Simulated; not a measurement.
All-electron atom: the cerium ion Ce10+ in [Kr] 4d10 5s2 (the NIST ground configuration). Method: Dirac Kohn-Sham, LDA (Slater exchange, Perdew-Wang correlation), spin-unpolarised, spherical densities, finite nucleus; Fermi nuclear charge, rms radius 4.8771 fm; computed with a radial shooting solver on a logarithmic mesh with Libxc functionals.

Spin-orbit splittings of the eigenvalues, e(l+1/2) - e(l-1/2), with zeta = 2 splitting/(2l+1) and mean radii in bohr:

shell  occ.  splitting (eV)  zeta (eV)  <r> j=l-1/2  <r> j=l+1/2
2p        6           446.1      297.4      0.08798      0.09418
3p        6           87.69      58.46       0.2682       0.2804
3d       10           18.85      7.542       0.2513       0.2551
4p        6           19.46      12.97       0.6490       0.6751
4d       10           3.510      1.404       0.7189       0.7275

Cost: the calculation behind this took 0.1 s of wall time on one thread (processor not recorded).
